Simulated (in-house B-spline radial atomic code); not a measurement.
# U19+: [Xe] 4f14 (5d3/2)4 (5d5/2)1

Computed with a B-spline radial code for spherical atoms: Dirac-Hartree-Fock, average of the jj configuration, Fermi nucleus of rms radius 5.8571 fm.

Effective charges: Z_r = [3n² - l(l+1)]/(2<r>) from the radius, Z_e = n√(-2ε) from the energy, and Slater's rules. Values are occupation-weighted means over j. An effective charge above Z reflects the relativistic contraction of the inner shells.

| shell | electrons | ε (eV) | <r> (bohr) | Z_r | Z_e | Slater |
| --- | --- | --- | --- | --- | --- | --- |
| 1s | 2 | -116840 | 0.01366 | 109.82 | 92.67 | 91.70 |
| 2s | 2 | -22335 | 0.05653 | 106.15 | 81.03 | 87.85 |
| 2p | 6 | -18971 | 0.05262 | 95.02 | 74.68 | 87.85 |
| 3s | 2 | -6016.2 | 0.147 | 91.84 | 63.08 | 80.75 |
| 3p | 6 | -5054 | 0.1504 | 83.12 | 57.82 | 80.75 |
| 3d | 10 | -4069.8 | 0.1384 | 75.88 | 51.89 | 70.85 |
| 4s | 2 | -1864.4 | 0.3192 | 75.18 | 46.82 | 64.25 |
| 4p | 6 | -1539.9 | 0.3407 | 67.51 | 42.55 | 64.25 |
| 4d | 10 | -1167.4 | 0.3554 | 59.10 | 37.05 | 52.85 |
| 4f | 14 | -792.4 | 0.3504 | 51.38 | 30.53 | 41.45 |
| 5s | 2 | -705.41 | 0.6526 | 57.46 | 36.00 | 34.35 |
| 5p | 6 | -593.28 | 0.7137 | 51.15 | 33.02 | 34.35 |
| 5d | 5 | -467.26 | 0.7908 | 43.63 | 29.30 | 22.60 |

The least bound orbital is 5d5/2 at -458.2 eV, and it is also the most diffuse (<r> = 0.806 bohr).

For the 1s electron the small component carries 12.7 % of the norm, the zero-frequency Breit interaction raises the level by 510.8 eV, self-energy by 350 eV, and vacuum polarisation lowers it by 87.19 eV.

Time and hardware: the run behind this took 1.4 s of wall time on one thread (processor not recorded).
